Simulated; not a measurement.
Results at the PBE0-D4/def2-TZVP geometry: HOMO energy (PBE/def2-TZVPP) -5.43 eV; HOMO–LUMO gap (ωB97M-V/def2-TZVPP) 11.15 eV; size of the dipole moment (PBE/def2-TZVPP) 1.29 D.

(1) Which molecule gave them?
A. `CO[SiH](C)[SiH3]`
B. `CN[SiH3]`
C. `N#C[SiH2]Cl`
D. `C[Si](N)(F)Cl`

Results:

(1) B. The others give `CO[SiH](C)[SiH3]`: -6.48, 11.81, 1.65; `C[Si](N)(F)Cl`: -6.59, 12.63, 2.50; `N#C[SiH2]Cl`: -8.29, 12.54, 2.99.

Wall times of runs on species here: PBE0-D4/def2-TZVP vibrational analysis (3 runs), 52 s to 3.4 min each. They ran on 2 to 4 threads (processor not recorded). Development build of the program.
